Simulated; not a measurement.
Values are calculated unless marked as measured or tabulated.
Cu15+, configuration [Ne] 3s2 3p2. Level of theory: scalar-relativistic Kohn-Sham, LDA (Slater exchange, Perdew-Zunger correlation), spin-unpolarised, spherical densities, point nucleus (a radial shooting solver on a logarithmic mesh with Libxc functionals).

Local quantities along the radius. ELF = 1/(1 + alpha^2) is the electron localisation function; alpha = (tau - tau_W)/tau_unif compares the Pauli kinetic energy density with that of the uniform gas. tau is taken from the large components.

```
   r/bohr * ELF (the largest magnitude, 1, reaches the edge; | marks zero)
 0.002422 |                                                      *
  0.00303 |                                                      *
 0.003791 |                                                      *
 0.004743 |                                                      *
 0.005886 |                                                      *
 0.007364 |                                                      *
 0.009213 |                                                      *
  0.01153 |                                                      *
  0.01442 |                                                      *
  0.01804 |                                                      *
  0.02257 |                                                      *
  0.02824 |                                                     *
  0.03533 |                                                    *
   0.0442 |                                              *
  0.05529 |                                 *
  0.06862 |                  *
  0.08585 |              *
   0.1074 |                      *
   0.1344 |                                     *
   0.1681 |                                             *
   0.2103 |                                              *
   0.2631 |                                     *
   0.3292 |           *
   0.4118 |       *
   0.5152 |                             *
   0.6395 |                                              *
      0.8 |                                             *
    1.001 |                                *
    1.252 |      *
    1.567 *
     1.96 *
```

On this mesh the ELF has minima near r = 0.086, 0.37 bohr, which separate the shells, and maxima near 0.19 (0.85), 0.72 (0.87).

Self-consistent cycle (total energy in hartree, residual of the potential): 1: -1533.685898, 2e+01; 2: -1538.201291, 2e+01; 3: -1541.748958, 2e-01; 4: -1541.754743, 2e-01; 5: -1541.754274, 1e-02; 6: -1541.754323, 3e-04; 7: -1541.754323, 7e-05; 8: -1541.754322, 3e-05; 9: -1541.754322, 1e-05; 10: -1541.754322, 3e-06; 11: -1541.754322, 2e-07; 12: -1541.754322, 5e-09.

Timing: the run behind this needed 0.08 s of wall time on one thread (processor not recorded).
